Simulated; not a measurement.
All-electron atom: Ds in [Rn] 5f14 6d9 7s1 (a chosen configuration; the ground configuration is not known).

Method: scalar-relativistic Kohn-Sham, LDA (Slater exchange, VWN5 correlation), spin-polarised, spherical densities, point nucleus; open shells are filled with parallel spins first (spin-orbit coupling, left out, can overturn this in heavy ions); computed with a radial shooting solver on a logarithmic mesh with Libxc functionals.

Energy parts (hartree):
total: -44780.0499
kinetic: 59283.1741
electron-nucleus: -119453.2924
Hartree: 16029.9562
exchange-correlation: -639.8878

Orbitals (lengths in bohr, moments of r in powers of bohr; r(90%) holds 90 % of the orbital's charge):
| orbital | occ. | eigenvalue (hartree) | <1/r> | r(90%) | <r^2> |
|---|---|---|---|---|---|
| 1s up | 1 | -6765.402 | 182.6 | 0.0192 | 0.0001481 |
| 1s down | 1 | -6765.402 | 182.6 | 0.0192 | 0.0001481 |
| 2s up | 1 | -1365.152 | 42.94 | 0.0671 | 0.002162 |
| 2s down | 1 | -1365.151 | 42.94 | 0.0671 | 0.002162 |
| 2p up | 3 | -1031.767 | 30.59 | 0.0701 | 0.002234 |
| 2p down | 3 | -1031.766 | 30.59 | 0.0701 | 0.002234 |
| 3s up | 1 | -363.5485 | 15.29 | 0.163 | 0.01408 |
| 3s down | 1 | -363.5477 | 15.29 | 0.163 | 0.01408 |
| 3p up | 3 | -274.5685 | 11.96 | 0.180 | 0.01681 |
| 3p down | 3 | -274.5677 | 11.96 | 0.180 | 0.01681 |
| 3d up | 5 | -219.9159 | 10.80 | 0.171 | 0.01432 |
| 3d down | 5 | -219.9149 | 10.80 | 0.171 | 0.01432 |
| 4s up | 1 | -102.4946 | 6.671 | 0.338 | 0.06305 |
| 4s down | 1 | -102.4933 | 6.671 | 0.338 | 0.06305 |
| 4p up | 3 | -73.76022 | 5.420 | 0.382 | 0.07967 |
| 4p down | 3 | -73.75893 | 5.420 | 0.382 | 0.07967 |
| 4d up | 5 | -52.96793 | 4.855 | 0.402 | 0.08591 |
| 4d down | 5 | -52.96648 | 4.855 | 0.402 | 0.08591 |
| 4f up | 7 | -33.34783 | 4.501 | 0.396 | 0.07809 |
| 4f down | 7 | -33.34647 | 4.501 | 0.396 | 0.07809 |
| 5s up | 1 | -25.92867 | 3.149 | 0.658 | 0.2448 |
| 5s down | 1 | -25.92613 | 3.149 | 0.658 | 0.2448 |
| 5p up | 3 | -16.41663 | 2.570 | 0.767 | 0.3295 |
| 5p down | 3 | -16.41403 | 2.570 | 0.767 | 0.3295 |
| 5d up | 5 | -8.91626 | 2.187 | 0.885 | 0.4270 |
| 5d down | 5 | -8.91322 | 2.187 | 0.885 | 0.4269 |
| 6s up | 1 | -4.40852 | 1.406 | 1.37 | 1.050 |
| 6s down | 1 | -4.39878 | 1.407 | 1.37 | 1.047 |
| 5f up | 7 | -2.05024 | 1.729 | 1.14 | 0.6628 |
| 5f down | 7 | -2.04489 | 1.730 | 1.14 | 0.6609 |
| 6p up | 3 | -1.95364 | 1.067 | 1.76 | 1.699 |
| 6p down | 3 | -1.93575 | 1.070 | 1.76 | 1.690 |
| 7s up | 1 | -0.32184 | 0.4849 | 3.85 | 7.758 |
| 7s down | 0 | -0.29037 | 0.4799 | 3.92 | 7.994 |
| 6d up | 5 | -0.23071 | 0.6729 | 3.02 | 4.475 |
| 6d down | 4 | -0.20133 | 0.6743 | 3.04 | 4.520 |

The highest occupied level is 6d down at -5.478 eV. The configuration is held as typed, so some empty levels lie below it. Summed over all electrons, <r^2> = 79.32 bohr^2, which gives a Langevin (diamagnetic) susceptibility term of -62.8 x 10^-6 cm^3/mol. Spin moment in Bohr magnetons: 2.

Timing: the calculation behind this took 0.61 s on one thread (processor not recorded).
